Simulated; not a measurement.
Species: C$_{8}$H$_{10}$B$_{2}$, SMILES `CB1C=CC2=C1C=CB2C` (charge 0, multiplicity 1).

Q: Give a relaxed geometry from PBE-D3(BJ)/def2-SVP.

A: the end point of this relaxation (outside a Z-matrix the atoms follow the SMILES, hydrogens last).
Z-matrix (Å, degrees):
```
C
C 1 1.3699
C 2 1.5004 1 110.87
C 3 1.3639 2 112.27 1 -0.06
H 4 1.1002 3 123.27 2 -179.81
H 3 1.1042 4 125.53 5 0.19
C 1 1.5005 2 110.88 3 -179.97
C 7 1.3638 1 112.26 2 0.07
H 8 1.1002 7 123.26 1 179.81
H 7 1.1042 8 125.53 9 -0.22
B 4 1.5941 5 129.96 3 -178.67
C 11 1.5585 4 128.86 5 -1.74
H 12 1.1076 11 115.37 4 20.31
H 12 1.1095 13 110.30 11 -131.01
H 12 1.1195 13 106.49 14 -113.40
B 8 1.5944 9 129.97 7 178.57
C 16 1.5585 8 128.77 9 1.72
H 17 1.1077 16 115.28 8 -21.36
H 17 1.1092 18 110.32 16 131.16
H 17 1.1195 18 106.36 19 113.48
```
